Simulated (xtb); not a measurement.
F2OS, triplet, at a GFN2-xTB geometry (a higher spin typed on purpose: for a closed-shell molecule this is an excited state).

Here is a job for xtb.
```
$ xtb mol.xyz --gfn 2 --uhf 2 --etemp 3000 --json

# file mol.xyz
4

O      1.21599968    -0.69297283     0.21713150
S     -0.02029261     0.01156434    -0.00362349
F      0.34782053     1.74261021    -0.35541844
F     -1.39263337    -1.14719318     0.16885442
```

Question: What does this run give for the dipole moment, total energy (a free energy at this electronic temperature)?

Answer: 
The dipole moment is 0.82 D and the total energy (a free energy at this electronic temperature) is -16.6738 Eh.
